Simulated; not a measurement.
Kinetic energies: the exact non-interacting value of the Kohn-Sham orbitals and orbital-free approximations, in hartree. Species: He [He]; Li [He] 2s1; Cl6+ [Ne] 3s1. All-electron calculation, non-relativistic Kohn-Sham, exchange-only LDA, spin-polarised, spherical densities, point nucleus. Program: a radial shooting solver on a logarithmic mesh with Libxc functionals. Every spin shell is full or empty, so the densities are truly spherical. Functionals are evaluated on that one density, not self-consistently.

| functional | He | Li | Cl6+ |
|---|---|---|---|
| exact | 2.72364 | 7.19340 | 446.860 |
| Thomas-Fermi | 2.4110 | 6.4507 | 414.73 |
| von Weizsacker | 2.7236 | 7.0002 | 273.83 |
| TF + vW | 5.1347 | 13.451 | 688.56 |
| TF + vW/5 | 2.9558 | 7.8507 | 469.49 |
| revAPBEK | 2.7279 | 7.2715 | 450.27 |
| Pearson | 2.5841 | 6.8960 | 440.28 |
| LKT | 4.3186 | 11.333 | 586.32 |
| DePristo-Kress | 2.7065 | 7.1714 | 447.91 |

Time and hardware: 3 timed runs behind this took 0.09 to 0.15 s of wall time each, on one thread (processor not recorded).
